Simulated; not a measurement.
The numbers below are computed, except where a source is named.
Exchange energies: the exact (Fock) value of the Kohn-Sham orbitals and density-functional approximations, as 100 (|E| - |E exact|)/|E exact|, negative where the magnitude is too small. Species: Mg+ [Ne] 3s1; Ac66+ [Ar] 3d5; Cs [Xe] 6s1; Au+ [Xe] 4f14 5d10. Code: a radial shooting solver on a logarithmic mesh with Libxc functionals. Model: non-relativistic Kohn-Sham, exchange-only B88, spin-polarised, spherical densities, point nucleus. Every spin shell is full or empty, so the densities are truly spherical. Functionals are evaluated on that one density, not self-consistently.

| functional | Mg+ | Ac66+ | Cs | Au+ |
|---|---|---|---|---|
| exact (hartree) | -15.8112 | -235.004 | -184.005 | -337.907 |
| LDA | -8.56 | -5.75 | -4.69 | -3.79 |
| B88 | +0.14 | -0.06 | +0.01 | +0.10 |
| PBE | -0.43 | -0.60 | -0.43 | -0.31 |
| PBEsol | -3.62 | -2.67 | -2.21 | -1.77 |
| revPBE | +0.09 | -0.34 | -0.31 | -0.23 |
| PW91 | -0.02 | -0.18 | -0.01 | +0.08 |
| PW86 | +0.77 | -0.24 | -0.24 | -0.36 |
| WC | -1.63 | -1.16 | -0.83 | -0.60 |
| AM05 | -7.34 | -5.16 | -4.39 | -3.59 |
| SOGGA | -3.67 | -2.70 | -2.22 | -1.78 |
| B86b | +0.24 | -0.12 | -0.02 | +0.03 |
| EV93 | +1.85 | +0.03 | -0.38 | -0.48 |
| revTPSS | -0.17 | -0.99 | -0.94 | -0.87 |
| SCAN | +0.38 | +0.10 | +0.14 | +0.08 |
| MVS | -0.08 | -0.12 | +0.05 | +0.10 |

Timing: 4 timed runs behind this needed 0.12 to 0.3 s of wall time each, on one thread (processor not recorded).
